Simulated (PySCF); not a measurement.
AlH₄, SMILES [AlH4-], charge -1. Heavy atoms are numbered as in [AlH4-:1]. Hydrogens are named by the atom that carries them.

Geometry optimised at PBE0-D3(BJ)/def2-TZVPD. The isomer is the one that the SMILES or the coordinates give; other isomers of the formula were not compared.

Calculation: PBE/def2-TZVPD (PySCF).

Mulliken values depend strongly on the basis, most of all with diffuse functions as here. Atomic charges (e), one atom of each kind:

```csv
atom,Mulliken,IAO,meta-Löwdin
Al1 (AlH4),-0.63,-0.03,-0.21
H on Al1,-0.09,-0.24,-0.20
```
